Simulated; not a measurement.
All-electron atom: Pa73+ in [Ar]. Calculated with a radial shooting solver on a logarithmic mesh with Libxc functionals: scalar-relativistic Kohn-Sham, PBE, spin-polarised, spherical densities, finite nucleus; Fermi nuclear charge, rms radius 5.6995 fm.

Radial electron density D(r) = 4 pi r^2 rho(r):

| r (bohr) | D(r) (e/bohr) |
|---|---|
| 0.001611 | 37.86 |
| 0.001787 | 42.82 |
| 0.001999 | 48.69 |
| 0.002218 | 54.63 |
| 0.002481 | 61.53 |
| 0.002753 | 68.35 |
| 0.003055 | 75.52 |
| 0.003417 | 83.50 |
| 0.003791 | 91.03 |
| 0.00424 | 99.07 |
| 0.004705 | 106.3 |
| 0.005221 | 112.9 |
| 0.005839 | 119.3 |
| 0.006479 | 124.2 |
| 0.007247 | 128.0 |
| 0.008042 | 130.1 |
| 0.008923 | 130.6 |
| 0.009981 | 129.5 |
| 0.01107 | 127.1 |
| 0.01239 | 123.4 |
| 0.01374 | 119.7 |
| 0.01525 | 116.4 |
| 0.01706 | 114.3 |
| 0.01893 | 114.4 |
| 0.021 | 117.3 |
| 0.02349 | 123.7 |
| 0.02607 | 132.3 |
| 0.02916 | 143.3 |
| 0.03235 | 153.2 |
| 0.0359 | 160.8 |
| 0.04015 | 163.9 |
| 0.04455 | 160.1 |
| 0.04983 | 148.4 |
| 0.05529 | 131.3 |
| 0.06135 | 110.8 |
| 0.06862 | 89.21 |
| 0.07614 | 73.44 |
| 0.08517 | 64.10 |
| 0.0945 | 62.94 |
| 0.1049 | 66.89 |
| 0.1173 | 72.39 |
| 0.1301 | 74.25 |
| 0.1456 | 69.68 |
| 0.1615 | 59.22 |
| 0.1792 | 45.02 |
| 0.2005 | 29.29 |
| 0.2224 | 17.17 |
| 0.2488 | 8.254 |
| 0.2761 | 3.567 |
| 0.3063 | 1.304 |
| 0.3426 | 0.3589 |
| 0.3802 | 0.08774 |
| 0.4252 | 0.01498 |
| 0.4718 | 0.002243 |

D(r) has 3 maxima, at r = 0.00878, 0.0398, 0.128 bohr, and minima at 0.0179, 0.0915 bohr, inside which lie 1.87, 10.39 electrons.

The run behind this took 3.9 s on one thread (processor not recorded).
